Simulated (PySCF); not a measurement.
# Nuclear quadrupole coupling in `[SiH3]O[Si@@H]1[SiH2]CS1`

Species: CH₈OSSi₃.
Geometry (GFN2-xTB, Å), atoms numbered from 1 in this order:
```
atom  x, y, z in Å
Si1   -2.8298   -0.3358    0.0425
O2    -1.5759    0.0313    1.0132
Si3   -0.0169    0.0635    1.4464
Si4    1.4667    1.2100    0.0938
C5     2.2839   -0.5239   -0.1200
S6     1.1232   -1.6582    0.7685
H7    -2.7149    0.5360   -1.1266
H8    -2.7387   -1.7455   -0.3213
H9    -3.9879   -0.0253    0.8728
H10   -0.0999    0.0551    2.9024
H11    2.4044    2.1606    0.6998
H12    1.0543    1.7357   -1.2141
H13    2.3689   -0.8781   -1.1444
H14    3.2620   -0.6258    0.3449
```

Field gradients from the PBE0/pcSseg-1 density (PySCF, non-relativistic), principal values in atomic units, ordered |Vxx| ≤ |Vyy| ≤ |Vzz|:

| atom | Vxx | Vyy | Vzz |
| --- | --- | --- | --- |
| O2 | -0.4448 | -0.6335 | 1.0783 |
| S6 | -0.0934 | -2.0455 | 2.1389 |

Task: Find the asymmetry η = (Vxx − Vyy)/Vzz and the couplings χ = eQV/h (234.96 MHz × Q in barn × V in au), with Q(17O) = −0.0256 b, Q(33S) = −0.0678 b.

Result: 
```json
{"atom": "O2", "environment": "siloxane oxygen", "nucleus": "17O", "η": "0.18", "χzz (MHz)": "-6.49", "χxx (MHz)": "2.68", "χyy (MHz)": "3.81"}
{"atom": "S6", "environment": "sulfur bonded to C and Si", "nucleus": "33S", "η": "0.91", "χzz (MHz)": "-34.07", "χxx (MHz)": "1.49", "χyy (MHz)": "32.59"}
```

At S6 η is above 0.9: Vyy and Vzz are nearly equal in size and opposite in sign, so a small change could swap them and flip the sign of χzz. 

Task: What is Vzz at S6 in SI units (1 au = 9.71736 × 10²¹ V/m²)?

Result: 2.1389 au = 20.784 × 10²¹ V/m².

Task: And the gradient at the other heavy atoms, for which no coupling is worked out here?

Result: 
```
atom                 environment  Vzz (au)     η
 Si1        oxygen-bound silicon     0.643  0.06
 Si3        oxygen-bound silicon    -0.632  0.44
 Si4                SiH2 silicon     0.348  0.23
  C5  sp3 carbon bound to sulfur     0.328  0.05
```

Task: What couplings would deuterons (Q(2H) = 0.00286 b) have in place of the hydrogens, at this geometry?

Result: 
| atom | bonded to | bond length (Å) | Vzz (au) | η | χzz (kHz) |
| --- | --- | --- | --- | --- | --- |
| H7 | Si1 | 1.463 | 0.1597 | 0.03 | 107 |
| H8 | Si1 | 1.459 | 0.1619 | 0.03 | 109 |
| H9 | Si1 | 1.458 | 0.1632 | 0.02 | 110 |
| H10 | Si3 | 1.458 | 0.1644 | 0.01 | 110 |
| H11 | Si4 | 1.466 | 0.1616 | 0.02 | 109 |
| H12 | Si4 | 1.469 | 0.1603 | 0.02 | 108 |
| H13 | C5 | 1.087 | 0.3179 | 0.04 | 214 |
| H14 | C5 | 1.088 | 0.3164 | 0.04 | 213 |

Isolated species at its GFN2-xTB geometry (one conformer only). GFN2-xTB bond lengths can be off by several hundredths of an ångström, more for odd bonds, and the gradients follow them. With so small a basis the couplings can be 20 % off.

The PBE0/pcSseg-1 NMR shielding run behind this (14 atoms in its input) took 31 s of wall time on one thread of Arm Neoverse V1, with a peak memory of 0.76 GiB. The host was shared, so the time is rough.
